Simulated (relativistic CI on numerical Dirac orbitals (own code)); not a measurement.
Slater and spin-orbit integrals, Hs4+

These numbers are calculated, not measured: Dirac-Coulomb-Breit CI, orbitals from a KLI potential per configuration, QED by a radiative potential, valence Slater integrals scaled by 0.85, P86 correlation energy added to each configuration (own radial code, finite nucleus).

Slater integrals F^k, G^k are unscaled and averaged over j, outside the closed core [Xe] 4f14 5d10 5f14 6s2; ζ comes from projecting the Hamiltonian with its Breit term on Σ l·s of the shell.

- 6p6 6d4: F^2(6d,6d) = 60725, F^4(6d,6d) = 41009, ζ(6d) = 6828.6 cm⁻¹; <r>(6d) = 1.764, <r^2>(6d) = 3.518 (bohr units).
- 6p6 6d3 7s: F^2(6d,6d) = 61080, F^4(6d,6d) = 41262, ζ(6d) = 7118.8, G^2(6d,7s) = 33469 cm⁻¹; <r>(6d) = 1.753, <r^2>(6d) = 3.475, <r>(7s) = 2.298, <r^2>(7s) = 5.851 (bohr units).
- 6p6 6d3 7p: F^2(6d,6d) = 61674, F^4(6d,6d) = 41708, ζ(6d) = 7534.9, F^2(6d,7p) = 32775, G^1(6d,7p) = 17265, G^3(6d,7p) = 13862, ζ(7p) = 27180 cm⁻¹; <r>(6d) = 1.737, <r^2>(6d) = 3.413, <r>(7p) = 2.884, <r^2>(7p) = 9.266 (bohr units).

Question: Give the Racah parameters of the d shell in 6p6 6d4.

Answer: B = F²/49 − 5F⁴/441 = 774 cm⁻¹ and C = 35F⁴/441 = 3255 cm⁻¹; values fitted to spectra at such low charge are typically 15 to 30 % smaller.

Averages of the first 10 configurations, taken without configuration mixing, which lowers the lowest level and can move excited configurations by several eV; other configurations of the list can lie among them:

```csv
Configuration,Parity,States,Average energy above the lowest level (eV)
6p6 6d4,even,210,6.3
6p6 6d3 7s,even,240,9.0
6p6 6d3 7p,odd,720,21.2
6p6 6d3 6f,odd,1680,33.9
6p6 6d2 7s 7p,odd,540,24.5
6p6 6d3 7d,even,1200,32.9
6p6 6d3 8s,even,240,32.2
6p6 6d3 8p,odd,720,36.7
6p5 6d5,odd,1512,58.6
6p6 6d2 6f 7s,odd,1260,38.0
```

Run time: the run behind this took 4.7 s (wall time) on one thread of Intel Xeon 6975P-C (Granite Rapids). The host was shared with other jobs.
